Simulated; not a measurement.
All-electron atom: Ac62+ in [Ar] 3d9 (the NIST ground configuration).

Method: scalar-relativistic Kohn-Sham, exchange-only LDA, spin-polarised, spherical densities, point nucleus; open shells are filled with parallel spins first (spin-orbit coupling, left out, can overturn this in heavy ions); computed with a radial shooting solver on a logarithmic mesh with Libxc functionals.

Energy parts (hartree):
| part | energy |
|---|---|
| total | -22234.2556 |
| kinetic | 26301.8855 |
| electron-nucleus | -51548.8719 |
| Hartree | 3288.6119 |
| exchange | -275.8812 |

Orbitals (lengths in bohr, moments of r in powers of bohr):
orbital  occ.  eigenvalue (hartree)  <1/r>      <r>
1s up       1             -4080.751  116.0  0.01432
1s down     1             -4080.744  116.0  0.01432
2s up       1             -869.9502  27.37  0.06003
2s down     1             -869.7576  27.37  0.06002
2p up       3             -753.8354  23.22  0.05543
2p down     3             -753.6691  23.22  0.05542
3s up       1             -315.4422  10.38   0.1516
3s down     1             -315.2156  10.37   0.1516
3p up       3             -282.4755  9.211   0.1538
3p down     3             -282.2548  9.206   0.1538
3d up       5             -254.4567  8.581   0.1384
3d down     4             -254.1890  8.578   0.1385

The highest occupied level is 3d down at -6916.8 eV. For comparison, the ionisation energy in NIST's Atomic Spectra Database is 6923 eV (theoretical). In exact Kohn-Sham theory the highest level is minus the ionisation energy, but local and semilocal functionals leave it too shallow, through self-interaction and a potential that decays too fast; potentials with the right tail come closer.

The run behind this took 0.15 s on one thread (processor not recorded).
